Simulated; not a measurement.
The numbers below are computed, except where a source is named.
The mean radii <r> (bohr) of the occupied orbitals of an atom or ion are listed with their occupations. Code: a radial shooting solver on a logarithmic mesh with Libxc functionals. Model: Dirac Kohn-Sham, PBE, spin-unpolarised, spherical densities, finite nucleus; Fermi nuclear charge, rms radius of each element as measured or else 0.836 A^(1/3) + 0.57 fm.

| orbital | occ. | <r> |
|---|---|---|
| 1s1/2 | 2 | 0.009997 |
| 2s1/2 | 2 | 0.04099 |
| 2p1/2 | 2 | 0.03187 |
| 2p3/2 | 4 | 0.04508 |
| 3s1/2 | 2 | 0.1085 |
| 3p1/2 | 2 | 0.1003 |
| 3p3/2 | 4 | 0.1239 |
| 3d3/2 | 4 | 0.1056 |
| 3d5/2 | 6 | 0.1120 |
| 4s1/2 | 2 | 0.2330 |
| 4p1/2 | 2 | 0.2284 |
| 4p3/2 | 4 | 0.2715 |
| 4d3/2 | 4 | 0.2630 |
| 4d5/2 | 6 | 0.2745 |
| 4f5/2 | 6 | 0.2539 |
| 4f7/2 | 8 | 0.2593 |
| 5s1/2 | 2 | 0.4619 |
| 5p1/2 | 2 | 0.4696 |
| 5p3/2 | 4 | 0.5542 |
| 5d3/2 | 4 | 0.5870 |
| 5d5/2 | 6 | 0.6125 |
| 6s1/2 | 2 | 0.9463 |
| 6p1/2 | 2 | 1.011 |
| 5f5/2 | 6 | 0.7145 |
| 5f7/2 | 7 | 0.7314 |
| 6p3/2 | 4 | 1.245 |
| 6d3/2 | 4 | 1.679 |
| 7s1/2 | 2 | 2.501 |
| 6d5/2 | 6 | 1.835 |

Name the element and its charge. Open shells, if any, fill j = l - 1/2 first.

Answer. Z = 111, roentgenium, charge 0: Rg in [Rn] 5f13 6d10 7s2. The 1s radius gives Z: for a bare nucleus <r> = (2 gamma + 1)/(2Z) with gamma = sqrt(1 - (Z/c)^2), 0.009788 bohr for Z = 111, and screening makes it slightly larger (0.009997 here). The occupations add up to 111, and the charge is Z minus that.

Cost: the run behind this took 0.27 s of wall time on one thread (processor not recorded).
